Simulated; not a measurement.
Reactions of `N=C(F)O[SiH3]`.

Program: an electronic-structure code. Geometries: PBE0-D4/def2-TZVP. ΔE: electronic, gas phase. CCSD(T)/CBS adds triple-zeta CCSD(T) − MP2 to the extrapolated MP2 energy (def2 sets, frozen cores). This one scheme is used for every species. Functionals use def2-TZVPP. Elements past krypton have def2 core potentials. For As, Ge, Sn outer-core shells are correlated without core-valence functions, which leaves a few kJ/mol of doubt a bond. Scalar relativity is left out up to krypton. One conformer a species, not always the lowest.

```csv
reaction,B2PLYP (eV)
`N=C(F)O[SiH3]` + `CB(C)O` → `CB(C)O[SiH3]` + `N=C(O)F`,-0.17
`N=C(F)O[SiH3]` + `C=N` → `N=CC(=N)O[SiH3]` + H–F,-0.44
`N=C(F)O[SiH3]` + `C=N` → `C=NC(=N)F` + `O[SiH3]`,-0.17
`N=C(F)O[SiH3]` + `CC(C)S` → `CC(C)S[SiH3]` + `N=C(O)F`,0.14
`N=C(F)O[SiH3]` + CH₄ → `CC(=N)F` + `O[SiH3]`,-0.10
`N=C(F)O[SiH3]` + `[NH2][Al]([OH])[F]` → `[NH2][Al]([F])[O][SiH3]` + `N=C(O)F`,-0.53
`N=C(F)O[SiH3]` + `[OH][Ge][F]` → `[F][Ge][O][SiH3]` + `N=C(O)F`,-0.34
`N=C(F)O[SiH3]` + `[OH][SnH2][Cl]` → `[SiH3][O][SnH2][Cl]` + `N=C(O)F`,-0.39
`N=C(F)O[SiH3]` + `N[AsH2]` → `[SiH3]N[AsH2]` + `N=C(O)F`,0.11
```

(1) Give the CCSD(T)/CBS values in the same order. (Best estimate.)

Largest T1 diagnostic: 0.015, for `[OH][Ge][F]`.

Answers

(1) The calculation gave: -0.17, -0.58, -0.18, 0.10, -0.16, -0.49, -0.32, -0.40, 0.10 eV.

Wall times of runs on species here (2 to 15 atoms): PBE0-D4/def2-TZVPP single point (21 runs), 0.15 to 7.5 s each on 2 to 4 threads, plus one NVIDIA H100 GPU for one of the runs; PBE0-D4/def2-TZVP vibrational analysis (19 runs), 1.2 s to 5.7 min each on 2 to 4 threads. They ran on various AMD EPYC, Arm Neoverse and Intel Xeon processors (where recorded). Some hosts and some GPUs were shared, so the times are rough. The program was a development build.
